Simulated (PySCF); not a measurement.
PySCF input (PW6B95/def2-TZVPD):

```python
from pyscf import gto, scf, dft

mol = gto.M(
    atom='''
    C    -0.00000000   -0.00000000   -1.94831721
    C    -0.00000000   -0.00000000   -0.64335194
    C     0.00000000    0.00000000    0.64335194
    C     0.00000000    0.00000000    1.94831721
    ''',
    basis='def2-tzvpd',
    charge=0,
    spin=2,
    symmetry='D2h',
    verbose=4,
)

mf = dft.UKS(mol, xc='pw6b95').density_fit(auxbasis='def2-universal-jkfit')
mf.grids.level = 3
mf.conv_tol = 1e-9
mf.max_cycle = 100
mf.max_memory = 1500
mf.kernel()
if not mf.converged:
    mf = mf.newton()
    mf.kernel(mf.make_rdm1())
mf.analyze()
```

Output:

```
PySCF version 2.14.0

[INPUT] verbose = 4
[INPUT] num. atoms = 4
[INPUT] num. electrons = 24
[INPUT] charge = 0
[INPUT] spin (= nelec alpha-beta = 2S) = 2
[INPUT] symmetry D2h subgroup None
[INPUT] Mole.unit = angstrom
[INPUT] Symbol           X                Y                Z      unit          X                Y                Z       unit  Magmom
[INPUT]  1 C      0.000000000000   0.000000000000  -1.948317210000 AA    0.000000000000   0.000000000000  -3.681785930677 Bohr   0.0
[INPUT]  2 C      0.000000000000   0.000000000000  -0.643351940000 AA    0.000000000000   0.000000000000  -1.215758968308 Bohr   0.0
[INPUT]  3 C      0.000000000000   0.000000000000   0.643351940000 AA    0.000000000000   0.000000000000   1.215758968308 Bohr   0.0
[INPUT]  4 C      0.000000000000   0.000000000000   1.948317210000 AA    0.000000000000   0.000000000000   3.681785930677 Bohr   0.0

nuclear repulsion = 63.5925025475634
point group symmetry = Dooh, use subgroup D2h
symmetry origin: [0. 0. 0.]
symmetry axis x: [1. 0. 0.]
symmetry axis y: [0. 1. 0.]
symmetry axis z: [0. 0. 1.]
num. orbitals of irrep Ag = 34
num. orbitals of irrep B1g = 8
num. orbitals of irrep B2g = 16
num. orbitals of irrep B3g = 16
num. orbitals of irrep Au = 8
num. orbitals of irrep B1u = 34
num. orbitals of irrep B2u = 16
num. orbitals of irrep B3u = 16
number of shells = 52
number of NR pGTOs = 208
number of NR cGTOs = 148
basis = def2-tzvpd
ecp = {}

******** <class 'pyscf.df.df_jk.DFSymAdaptedUKS'> ********
method = DFSymAdaptedUKS
initial guess = minao
damping factor = 0
level_shift factor = 0
DIIS = <class 'pyscf.scf.diis.CDIIS'>
diis_start_cycle = 1
diis_space = 8
diis_damp = 0
SCF conv_tol = 1e-09
SCF conv_tol_grad = None
SCF max_cycles = 100
direct_scf = False
number electrons alpha = 13  beta = 11
XC library pyscf.dft.libxc version 7.1.2
    S. Lehtola, C. Steigemann, M. J. T. Oliveira, and M. A. L. Marques,  SoftwareX 7, 1–5 (2018)
XC functionals = pw6b95
    Y. Zhao and D. G. Truhlar,  J. Phys. Chem. A 109, 5656 (2005)
radial grids:
    Treutler-Ahlrichs [JCP 102, 346 (1995); DOI:10.1063/1.469408] (M4) radial grids

becke partition: Becke, JCP 88, 2547 (1988); DOI:10.1063/1.454033
pruning grids: <function nwchem_prune>
grids dens level: 3
symmetrized grids: D2h
[...]
beta  HOMO (Ag) = -0.344972860692337  LUMO (B3g) = -0.208301914710147
  HOMO = -0.335030634157  LUMO = -0.20830191471  gap/eV = 3.44846
Extra cycle  E= -152.344984170215  delta_E= -1.2e-11  |g|= 1.3e-06  |ddm|= 2.14e-05
converged SCF energy = -152.344984170215  <S^2> = 2.0348768  2S+1 = 3.0231618
**** SCF Summaries ****
Total Energy =                        -152.344984170214730
Nuclear Repulsion Energy =              63.592502547563427
One-electron Energy =                 -328.403353583766659
Two-electron Energy =                  112.465866865988488
Two-electron Coulomb Energy =          134.092916895570255
DFT Exchange-Correlation Energy =      -21.627050029581774
HOMO-LUMO gap [eV] =                     3.448464104677297
Wave-function symmetry = B1g
alpha occupancy for each irrep:     Ag  B1g  B2g  B3g   Au  B1u  B2u  B3u
                                     5    0    1    1    0    4    1    1
beta  occupancy for each irrep:     Ag  B1g  B2g  B3g   Au  B1u  B2u  B3u
                                     5    0    0    0    0    4    1    1
**** MO energy ****
alpha MO #1 (B1u #1), energy= -10.4092624296355 occ= 1
alpha MO #2 (Ag #1), energy= -10.4092383636236 occ= 1
alpha MO #3 (Ag #2), energy= -10.3920547663916 occ= 1
alpha MO #4 (B1u #2), energy= -10.3907810316083 occ= 1
alpha MO #5 (Ag #3), energy= -0.910425863861125 occ= 1
alpha MO #6 (B1u #3), energy= -0.838058003678562 occ= 1
alpha MO #7 (Ag #4), energy= -0.717614122828508 occ= 1
alpha MO #8 (B2u #1), energy= -0.449525972029981 occ= 1
alpha MO #9 (B3u #1), energy= -0.449525972029981 occ= 1
alpha MO #10 (B1u #4), energy= -0.380148545284225 occ= 1
alpha MO #11 (Ag #5), energy= -0.366937365110402 occ= 1
alpha MO #12 (B2g #1), energy= -0.335030634156585 occ= 1
alpha MO #13 (B3g #1), energy= -0.335030634156585 occ= 1
alpha MO #14 (B2u #2), energy= -0.0988212330813193 occ= 0
alpha MO #15 (B3u #2), energy= -0.0988212330813185 occ= 0
alpha MO #16 (Ag #6), energy= 0.00311978736755947 occ= 0
alpha MO #17 (B1u #5), energy= 0.0485189341792669 occ= 0
alpha MO #18 (Ag #7), energy= 0.0795156883923873 occ= 0
alpha MO #19 (B2g #2), energy= 0.0853636262691277 occ= 0
alpha MO #20 (B3g #2), energy= 0.08536362626918 occ= 0
alpha MO #21 (B1u #6), energy= 0.114991537424416 occ= 0
alpha MO #22 (Ag #8), energy= 0.142165744592518 occ= 0
alpha MO #23 (B1g #1), energy= 0.142166362534024 occ= 0
alpha MO #24 (B2g #3), energy= 0.152743456584959 occ= 0
alpha MO #25 (B3g #3), energy= 0.152743456585208 occ= 0
alpha MO #26 (B2u #3), energy= 0.170564632353921 occ= 0
alpha MO #27 (B3u #3), energy= 0.170564632353914 occ= 0
alpha MO #28 (Ag #9), energy= 0.188512869828237 occ= 0
alpha MO #29 (B2u #4), energy= 0.195442832128683 occ= 0
alpha MO #30 (B3u #4), energy= 0.195442832128551 occ= 0
alpha MO #31 (B1u #7), energy= 0.202191308081024 occ= 0
alpha MO #32 (Au #1), energy= 0.211567520098565 occ= 0
alpha MO #33 (B1u #8), energy= 0.211568276131517 occ= 0
alpha MO #34 (Ag #10), energy= 0.22917101553158 occ= 0
alpha MO #35 (B2g #4), energy= 0.29224233499215 occ= 0
alpha MO #36 (B3g #4), energy= 0.292242334992165 occ= 0
alpha MO #37 (B1u #9), energy= 0.304820738781416 occ= 0
alpha MO #38 (Ag #11), energy= 0.311389525297713 occ= 0
alpha MO #39 (B1g #2), energy= 0.311394003193878 occ= 0
alpha MO #40 (B1u #10), energy= 0.353439881684377 occ= 0
alpha MO #41 (Ag #12), energy= 0.368792315216606 occ= 0
alpha MO #42 (B1u #11), energy= 0.392094763426975 occ= 0
alpha MO #43 (Au #2), energy= 0.430989117600512 occ= 0
alpha MO #44 (B1u #12), energy= 0.430996757250682 occ= 0
alpha MO #45 (Ag #13), energy= 0.445710678854557 occ= 0
alpha MO #46 (B2u #5), energy= 0.470341989126623 occ= 0
alpha MO #47 (B3u #5), energy= 0.470341989126639 occ= 0
alpha MO #48 (B2g #5), energy= 0.529363191253529 occ= 0
alpha MO #49 (B3g #5), energy= 0.529363191254491 occ= 0
alpha MO #50 (Ag #14), energy= 0.549085175094483 occ= 0
alpha MO #51 (B2u #6), energy= 0.565201154215738 occ= 0
alpha MO #52 (B3u #6), energy= 0.565201154215322 occ= 0
alpha MO #53 (B2g #6), energy= 0.630712308700903 occ= 0
alpha MO #54 (B3g #6), energy= 0.630712308700517 occ= 0
alpha MO #55 (B1u #13), energy= 0.643199627444403 occ= 0
alpha MO #56 (Ag #15), energy= 0.67041094331536 occ= 0
alpha MO #57 (B1g #3), energy= 0.670411729133929 occ= 0
alpha MO #58 (Ag #16), energy= 0.698559639405325 occ= 0
alpha MO #59 (B1u #14), energy= 0.77371507502237 occ= 0
alpha MO #60 (Au #3), energy= 0.778375425033084 occ= 0
alpha MO #61 (B1u #15), energy= 0.778377856768777 occ= 0
alpha MO #62 (Ag #17), energy= 0.79623049310818 occ= 0
alpha MO #63 (B2u #7), energy= 0.883844030705305 occ= 0
alpha MO #64 (B3u #7), energy= 0.883844030705248 occ= 0
alpha MO #65 (Ag #18), energy= 0.914324131945524 occ= 0
alpha MO #66 (B1g #4), energy= 0.914325516067964 occ= 0
alpha MO #67 (B1u #16), energy= 0.951933912312025 occ= 0
alpha MO #68 (B2g #7), energy= 1.02885573130061 occ= 0
alpha MO #69 (B3g #7), energy= 1.02885573130056 occ= 0
alpha MO #70 (Au #4), energy= 1.13120372253745 occ= 0
alpha MO #71 (B1u #17), energy= 1.13120471722245 occ= 0
alpha MO #72 (Ag #19), energy= 1.23025995552528 occ= 0
alpha MO #73 (B2u #8), energy= 1.27947891300381 occ= 0
alpha MO #74 (B3u #8), energy= 1.27947891300379 occ= 0
alpha MO #75 (B1u #18), energy= 1.29634355526297 occ= 0
alpha MO #76 (Ag #20), energy= 1.44560543636297 occ= 0
alpha MO #77 (B2u #9), energy= 1.46755207750978 occ= 0
alpha MO #78 (B3u #9), energy= 1.46755207750961 occ= 0
alpha MO #79 (B1u #19), energy= 1.52447823989886 occ= 0
alpha MO #80 (Ag #21), energy= 1.55208132401548 occ= 0
alpha MO #81 (B2g #8), energy= 1.65264949518644 occ= 0
alpha MO #82 (B3g #8), energy= 1.65264949518694 occ= 0
alpha MO #83 (B1u #20), energy= 1.66373577941416 occ= 0
alpha MO #84 (B2g #9), energy= 1.76955829275186 occ= 0
alpha MO #85 (B3g #9), energy= 1.76955829275164 occ= 0
alpha MO #86 (B2u #10), energy= 1.78906413544384 occ= 0
alpha MO #87 (B3u #10), energy= 1.78906413544379 occ= 0
alpha MO #88 (B1u #21), energy= 1.85437542453171 occ= 0
alpha MO #89 (Ag #22), energy= 1.93487849915919 occ= 0
alpha MO #90 (B2g #10), energy= 1.94970954012528 occ= 0
alpha MO #91 (B3g #10), energy= 1.94970954012525 occ= 0
alpha MO #92 (Ag #23), energy= 2.18764320857515 occ= 0
alpha MO #93 (B1g #5), energy= 2.29763322882638 occ= 0
alpha MO #94 (Ag #24), energy= 2.29763335610532 occ= 0
alpha MO #95 (B2u #11), energy= 2.36408816230636 occ= 0
alpha MO #96 (B3u #11), energy= 2.36408816230636 occ= 0
alpha MO #97 (B1u #22), energy= 2.46617505761167 occ= 0
alpha MO #98 (B2g #11), energy= 2.51259779371284 occ= 0
alpha MO #99 (B3g #11), energy= 2.51259779371284 occ= 0
alpha MO #100 (B1u #23), energy= 2.64204073521885 occ= 0
alpha MO #101 (Au #5), energy= 2.6420416837645 occ= 0
alpha MO #102 (Ag #25), energy= 2.7130177038129 occ= 0
[...]
```
